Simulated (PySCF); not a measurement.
## The 39-electron isoelectronic series, non-relativistic

All values are computed (PySCF 2.14, energy differences of UHF-based or UKS calculations, no spin-orbit coupling). Each ion has its own even-tempered basis scaled to its charge (18s12p9d4f3g for the first); frozen: [Ar] 3d10. Ionisation energies in eV.

```csv
ion,configuration,UHF,LDA,PBE,PBE0,r2SCAN,MP2 (outer shells),"NIST (with spin-orbit, Breit and QED)"
Dy²⁷⁺,[Kr] 4d3 (4F),967.68,969.04,969.02,969.12,969.50,967.92,969 ± 4 (t)
Er²⁹⁺,[Kr] 4d3 (4F),1090.7,1092.0,1092.0,1092.1,1092.5,1090.8,1092 ± 4 (t)
Yb³¹⁺,[Kr] 4d3 (4F),1220.5,1221.9,1221.9,1222.0,1222.4,1220.7,1224 ± 4 (t)
W³⁵⁺,[Kr] 4d3 (4F),1501.1,1502.6,1502.6,1502.7,1503.1,1501.1,1512.4 ± 1.5 (s)
Os³⁷⁺,[Kr] 4d3 (4F),1651.8,1653.3,1653.3,1653.4,1653.8,1651.7,1660 ± 4 (t)
Pt³⁹⁺,[Kr] 4d3 (4F),1809.3,1810.9,1810.9,1811.0,1811.3,1809.2,1821 ± 4 (t)
Hg⁴¹⁺,[Kr] 4d3 (4F),1973.7,1975.3,1975.3,1975.4,1975.8,1973.6,1989 ± 4 (t)
Pb⁴³⁺,[Kr] 4d3 (4F),2145.0,2146.6,2146.6,2146.7,2147.1,2144.7,2163 ± 4 (t)
Po⁴⁵⁺,[Kr] 4d3 (4F),2323.3,2324.9,2324.9,2325.0,2325.4,2323.0,2345 ± 4 (t)
```

Question: Interpolate the row of Hf³³⁺.

Answer: configuration [Kr] 4d3 (4F); UHF 1357.3; LDA 1358.8; PBE 1358.8; PBE0 1358.9; r2SCAN 1359.2; MP2 (outer shells) 1357.4; NIST (with spin-orbit, Breit and QED) 1362 ± 5 (t).

Each ion has its own basis, so a series isn't perfectly smooth.

NIST values marked (s) are semi-empirical, (t) theoretical. Open shells are high-spin determinants of the terms that Hund's rules give; for the heavier ions, far from LS coupling, these are not the ground levels.

All relativistic terms are absent from the calculated values; where these lie close to NIST, scalar and spin-orbit shifts of opposite sign can cancel.
